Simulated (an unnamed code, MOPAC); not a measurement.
Si29H34(CH3)2 nanodot, groups spread as far apart as possible, neutral singlet in the gas phase. 

Z-matrix (Å, degrees):
```
Si
Si 1 2.3492
Si 1 2.3492 2 109.97
Si 1 2.3514 2 109.33 3 120.05
Si 1 2.3514 2 109.33 4 119.90
Si 4 2.3584 1 109.34 2 179.97
H 6 1.5118 4 108.86 1 179.86
Si 5 2.3584 1 109.34 2 -59.59
H 8 1.5118 5 108.86 1 179.86
Si 4 2.3584 1 109.34 2 59.59
H 10 1.5118 4 108.86 1 -179.87
Si 5 2.3584 1 109.35 2 -179.96
H 12 1.5118 5 108.86 1 -179.87
Si 5 2.3590 1 109.45 2 60.23
H 14 1.5118 5 108.89 1 180.00
Si 4 2.3590 1 109.45 2 -60.22
H 16 1.5118 4 108.89 1 180.00
Si 2 2.3591 1 111.07 3 180.00
C 18 1.9063 2 109.21 1 180.00
H 19 1.1086 18 110.56 2 180.00
H 19 1.1088 20 108.66 18 121.08
H 19 1.1088 20 108.66 21 117.83
Si 3 2.3591 1 111.07 2 -179.99
C 23 1.9063 3 109.21 1 179.99
H 24 1.1086 23 110.56 3 179.95
H 24 1.1088 25 108.66 23 121.09
H 24 1.1088 25 108.66 26 117.83
Si 3 2.3592 1 109.40 2 -59.58
H 28 1.5129 3 109.01 1 179.73
Si 2 2.3592 1 109.39 3 -59.59
H 30 1.5129 2 109.01 1 179.73
Si 2 2.3592 1 109.40 3 59.59
H 32 1.5129 2 109.01 1 -179.73
Si 3 2.3592 1 109.39 2 59.59
H 34 1.5129 3 109.01 1 -179.73
Si 8 2.3594 9 109.74 5 -123.60
H 36 1.5039 8 112.60 9 50.14
H 36 1.5110 37 107.85 8 118.17
Si 6 2.3594 7 109.74 4 -123.60
H 39 1.5039 6 112.60 7 50.13
H 39 1.5110 40 107.85 37 -179.96
Si 10 2.3597 11 109.87 4 -123.78
H 42 1.5053 10 112.32 11 49.30
H 42 1.5124 43 107.30 10 117.34
Si 30 2.3597 31 109.55 22 163.72
H 45 1.5039 30 112.58 31 -50.00
H 45 1.5111 46 107.81 30 -118.24
Si 12 2.3597 13 109.88 5 -123.80
H 48 1.5053 12 112.33 13 49.26
H 48 1.5124 49 107.30 12 117.33
Si 6 2.3597 7 109.87 4 123.76
H 51 1.5053 6 112.31 7 -49.33
H 51 1.5124 52 107.31 6 -117.34
Si 8 2.3597 9 109.87 5 123.79
H 54 1.5053 8 112.32 9 -49.28
H 54 1.5124 55 107.30 8 -117.34
Si 28 2.3598 29 109.56 27 163.83
H 57 1.5039 28 112.62 29 -49.87
H 57 1.5111 58 107.81 46 -179.99
Si 30 2.3600 31 109.58 22 -84.04
H 60 1.5040 30 112.57 31 50.03
H 60 1.5111 61 107.81 43 179.74
Si 34 2.3600 35 109.58 26 84.11
H 63 1.5040 34 112.58 35 -50.00
H 63 1.5111 64 107.81 52 -179.70
Si 28 2.3600 29 109.58 27 -83.98
H 66 1.5040 28 112.58 29 50.07
H 66 1.5111 67 107.81 49 179.74
Si 32 2.3600 33 109.58 21 84.04
H 69 1.5040 32 112.59 33 -50.05
H 69 1.5111 70 107.81 55 -179.70
```
Charge 0, multiplicity 1.

All levels are single points at this geometry (PBE-D3(BJ)/def2-SVP); Pople sets use spherical d functions. Orbital energies aren't observables, and empty levels follow the basis.

| level | HOMO (eV) | LUMO (eV) | gap (eV) | dipole (D) | vertical IE, Delta-SCF (eV) |
|---|---|---|---|---|---|
| PBE-D3(BJ)/def2-SVP in the unnamed code | -6.10 | -2.35 | 3.75 | 0.80 | 7.44 |
| PBE0-D3(BJ)/def2-SVP in the unnamed code | -7.07 | -1.75 | 5.32 | 0.77 | – |
| AM1 in MOPAC | -9.57 | -1.76 | 7.81 | 0.52 | – |
| PM3 in MOPAC | -8.35 | -2.73 | 5.61 | 0.42 | – |
| PM6 in MOPAC | -8.35 | -2.36 | 5.99 | 0.51 | – |
| PM7 in MOPAC | -9.28 | -0.60 | 8.68 | 0.69 | – |

The unnamed code is a quantum-chemistry and plane-wave program.
